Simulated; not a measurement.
The aim was a calculation of HO$_{4}$S (SMILES O=S(=O)([O-])O), charge -1, singlet, at a GFN2-xTB geometry (a gas-phase anion, which may not be bound at this level) with MP2/STO-3G.

The program was given this input:
Input:
```yaml
crystal:
  periodic: [false, false, false]
  atoms:
    - {symbol: O, position_ang: [1.38992049, -0.28176098, -0.58148330]}
    - {symbol: S, position_ang: [-0.13445586, 0.02400851, 0.02026324]}
    - {symbol: O, position_ang: [0.12119981, -0.01438956, 1.45858623]}
    - {symbol: O, position_ang: [-0.97063154, -1.05348789, -0.46961795]}
    - {symbol: O, position_ang: [-0.49393968, 1.33543365, -0.48378888]}
    - {symbol: H, position_ang: [1.77890124, -0.27049776, 0.28621944]}
basis:
  gaussian:
    orbitals: STO-3G
correlation: {method: mp2}
```

The log (banner, timings and long lists left out):

```
Functional definition: HF
401 factors; integrals over basis functions are off by at most 2.2e-5 eV
mean field evaluation 1: about -18727.8603 eV, gradient 4.7e1 eV
mean field evaluation 2: about -18728.0125 eV, gradient 4.7e1 eV
mean field evaluation 4: about -18735.4281 eV, gradient 4.2e0 eV
mean field evaluation 8: about -18735.5098 eV, gradient 7.3e-1 eV
mean field evaluation 16: about -18737.5864 eV, gradient 4.3e-2 eV
mean field evaluation 32: about -18737.4062 eV, gradient 2.1e-2 eV
mean field evaluation 64: about -18735.2671 eV, gradient 6.3e-1 eV
mean field -18737.58645730 eV, -688.5936015135 hartree, gradient 2.4e-6 eV, S^2 0.750000; 8 other end points of the search recorded, 0 dependent functions left out
mean field evaluation 96: about -18728.0274 eV, gradient 3.3e1 eV
mean field evaluation 128: about -18737.5253 eV, gradient 2.4e0 eV
mean field evaluation 160: about -18737.0647 eV, gradient 2.8e0 eV
9 core orbitals not correlated
reference -18737.58645730 eV, -688.5936015135 hartree; 16, 15 occupied and 5, 6 virtual orbitals, 401 factors
second order -4.53228121 eV of doubles, -0.02292409 eV of singles
Total energy: -18742.14166260 eV, -688.7610022207 hartree
```

Question: Find the mistake and give the fix.

Answer: The charge was typed as 0. The run ends without an error, but with the wrong result: -688.76100 Eh against -688.69684 Eh for the correct input (-40.26 kcal/mol). Signs: <S^2> 0.75 in place of 0.00. Mend: total_charge -1.
```diff
     orbitals: STO-3G
+total_charge: -1
+magnetization: {spin_polarized: false}
 correlation: {method: mp2}
```
